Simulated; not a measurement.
Calculated with an electronic-structure code (gas phase, PBE0-D4/def2-TZVP geometries, no zero-point term in ΔE). CCSD(T)/CBS is the MP2 limit (def2-TZVPP, def2-QZVPP) plus CCSD(T) − MP2 in def2-TZVPP, frozen cores. DFT in def2-TZVPP. B3LYP here is the variant with VWN-RPA as its local correlation; programs differ in this. For Br, Se outer-core shells are correlated without core-valence functions, which leaves a few kJ/mol of doubt a bond. Scalar relativity is left out up to krypton. One conformer a species, not always the lowest.

Consider the formal exchange of groups at the Se–C bond: `OB(O)[Se]C(F)(F)F` + `CBr` → `C[Se]B(O)O` + `FC(F)(F)Br`.

`OB(O)[Se]C(F)(F)F`:

Cartesian coordinates in Å:
```
O 1.603 -0.227 0.097
B 0.885 0.897 -0.118
O 1.493 2.069 -0.414
Se -1.092 1.060 -0.024
C -1.526 -0.842 0.091
F -2.816 -0.981 0.371
F -1.277 -1.500 -1.042
F -0.831 -1.478 1.056
H 1.108 -0.995 0.392
H 2.452 1.996 -0.409
```

`CBr`:

Z-matrix (Å, degrees):
```
C
Br 1 1.933
H 1 1.086 2 108.0
H 1 1.086 2 108.0 3 -120.0
H 1 1.086 2 108.0 3 120.0
```

`C[Se]B(O)O`:

Z-matrix (Å, degrees):
```
C
Se 1 1.950
H 1 1.088 2 106.7
H 1 1.087 2 109.7 3 -119.4
H 1 1.087 2 109.7 3 119.3
B 2 1.959 1 98.6 3 179.9
O 6 1.365 2 121.6 1 -180.0
O 6 1.358 2 119.2 1 -0.0
H 7 0.959 6 114.8 2 -0.0
H 8 0.963 6 111.7 2 -180.0
```

`FC(F)(F)Br`:

Z-matrix (Å, degrees):
```
C
F 1 1.321
F 1 1.321 2 108.8
Br 1 1.931 2 110.1 3 -120.8
F 1 1.321 2 108.8 3 118.4
```

```json
{"level": "PBE-D4", "ΔE (kJ/mol)": "5.0", "difference from CCSD(T)/CBS": "-0.3"}
{"level": "r2SCAN-D4", "ΔE (kJ/mol)": "4.1", "difference from CCSD(T)/CBS": "-1.2"}
{"level": "PBE0-D4", "ΔE (kJ/mol)": "4.3", "difference from CCSD(T)/CBS": "-1.0"}
{"level": "B3LYP-D4", "ΔE (kJ/mol)": "8.8", "difference from CCSD(T)/CBS": "3.5"}
{"level": "ωB97X-V", "ΔE (kJ/mol)": "7.5", "difference from CCSD(T)/CBS": "2.2"}
{"level": "ωB97M-V", "ΔE (kJ/mol)": "7.7", "difference from CCSD(T)/CBS": "2.4"}
{"level": "B2PLYP", "ΔE (kJ/mol)": "6.4", "difference from CCSD(T)/CBS": "1.1"}
{"level": "PBE", "ΔE (kJ/mol)": "4.0", "difference from CCSD(T)/CBS": "-1.3"}
{"level": "r2SCAN", "ΔE (kJ/mol)": "3.7", "difference from CCSD(T)/CBS": "-1.6"}
{"level": "PBE0", "ΔE (kJ/mol)": "3.3", "difference from CCSD(T)/CBS": "-2.0"}
{"level": "B3LYP", "ΔE (kJ/mol)": "7.4", "difference from CCSD(T)/CBS": "2.1"}
{"level": "HF/def2-TZVPP", "ΔE (kJ/mol)": "7.2", "difference from CCSD(T)/CBS": "1.9"}
{"level": "MP2/def2-TZVPP", "ΔE (kJ/mol)": "2.0", "difference from CCSD(T)/CBS": "-3.3"}
{"level": "SCS-MP2/def2-TZVPP", "ΔE (kJ/mol)": "3.8", "difference from CCSD(T)/CBS": "-1.5"}
{"level": "CCSD/def2-TZVPP", "ΔE (kJ/mol)": "5.4", "difference from CCSD(T)/CBS": "0.1"}
{"level": "CCSD(T)/def2-TZVPP", "ΔE (kJ/mol)": "5.4", "difference from CCSD(T)/CBS": "0.1"}
{"level": "HF/def2-QZVPP", "ΔE (kJ/mol)": "6.9", "difference from CCSD(T)/CBS": "1.6"}
{"level": "MP2/def2-QZVPP", "ΔE (kJ/mol)": "1.9", "difference from CCSD(T)/CBS": "-3.4"}
{"level": "SCS-MP2/def2-QZVPP", "ΔE (kJ/mol)": "3.7", "difference from CCSD(T)/CBS": "-1.6"}
{"level": "HF/CBS(def2)", "ΔE (kJ/mol)": "6.9", "difference from CCSD(T)/CBS": "1.6"}
{"level": "MP2/CBS(def2)", "ΔE (kJ/mol)": "2.0", "difference from CCSD(T)/CBS": "-3.3"}
{"level": "CCSD/CBS(def2)", "ΔE (kJ/mol)": "5.3", "difference from CCSD(T)/CBS": "0.0"}
{"level": "CCSD(T)/CBS", "ΔE (kJ/mol)": "5.3", "difference from CCSD(T)/CBS": "0"}
```

Largest T1 diagnostic among the species: 0.012.

CCSD(T)/CBS has its own doubt, a few kJ/mol and more with outer-core shells, so smaller differences from it don't rank the levels.

Wall-clock times of runs on species here (5 to 10 atoms): PBE0-D4/def2-TZVPP single point (4 runs), 1.4 to 6.5 s each on 2 to 4 threads, plus one NVIDIA H100 GPU for one of the runs; r2SCAN-D4/def2-TZVPP single point (4 runs), 2.3 to 8 s each on 2 to 4 threads, plus one NVIDIA H100 GPU for one of the runs; B97M-V/def2-TZVPP single point (2 runs), 3.7 to 4.9 s each on 2 to 4 threads; wB97M-V/def2-TZVPP single point (4 runs), 5.5 to 15 s each on 2 to 4 threads, plus one NVIDIA H100 GPU for one of the runs; CCSD(T)/def2-QZVPP single point, 17 s on one NVIDIA H100 GPU, with 2 threads; PBE0-D4/def2-TZVP vibrational analysis (2 runs), 26 s each on 2 to 4 threads. They ran on AMD EPYC 7R13 or Arm Neoverse V2 (where recorded). Some hosts and some GPUs were shared, and the program was a development build.
